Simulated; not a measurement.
Task: All-electron atom: Es11+ in [Hg] 5f6 6p2 (the NIST ground configuration). Calculated with a radial shooting solver on a logarithmic mesh with Libxc functionals: Dirac Kohn-Sham, PBE, spin-unpolarised, spherical densities, finite nucleus; open shells fill j = l - 1/2 first; Fermi nuclear charge, rms radius 5.85 fm (estimated from 0.836 A^(1/3) + 0.57 fm). Some entries of the table are withheld. Estimate them.

| orbital | occ. | eigenvalue (eV) | <r^2> (bohr^2) |
|---|---|---|---|
| 1s1/2 | 2 | -138773.1 | 0.0002116 |
| 2s1/2 | 2 | -26819.00 | 0.003076 |
| 2p1/2 | 2 | -25972.03 | 0.002077 |
| 2p3/2 | 4 | -20423.19 | 0.003233 |
| 3s1/2 | 2 | (1) | 0.01996 |
| 3p1/2 | 2 | -6667.355 | 0.01776 |
| 3p3/2 | 4 | -5364.399 | 0.02379 |
| 3d3/2 | 4 | -4739.086 | 0.01768 |
| 3d5/2 | 6 | -4486.784 | 0.01926 |
| 4s1/2 | 2 | -2009.286 | 0.09112 |
| 4p1/2 | 2 | -1825.009 | 0.08990 |
| 4p3/2 | 4 | -1472.608 | 0.1157 |
| 4d3/2 | 4 | -1180.800 | 0.1129 |
| 4d5/2 | 6 | -1117.842 | 0.1207 |
| 4f5/2 | 6 | -733.5589 | 0.1097 |
| 4f7/2 | 8 | -716.1637 | 0.1134 |
| 5s1/2 | 2 | -599.3925 | 0.3716 |
| 5p1/2 | 2 | -523.3155 | 0.3953 |
| 5p3/2 | 4 | -431.6293 | 0.5047 |
| 5d3/2 | 4 | -318.9919 | (2) |
| 5d5/2 | 6 | -304.9530 | (3) |
| 6s1/2 | 2 | -220.7506 | 1.487 |
| 6p1/2 | 2 | -193.8535 | 1.684 |
| 5f5/2 | 6 | -177.0446 | 0.9697 |
| 5f7/2 | 0 | -174.4801 | 0.9993 |
| 6p3/2 | 0 | -171.5292 | 2.093 |
| 6d3/2 | 0 | -134.0360 | 2.761 |
| 6d5/2 | 0 | -130.8029 | 2.901 |
| 7s1/2 | 0 | -114.5390 | 4.717 |

Result: 
(1) 3s1/2 eigenvalue (eV): -7063.235
(2) 5d3/2 <r^2> (bohr^2): 0.5980
(3) 5d5/2 <r^2> (bohr^2): 0.6384

Time and hardware: the run behind this took 0.2 s of wall time on one thread (processor not recorded).
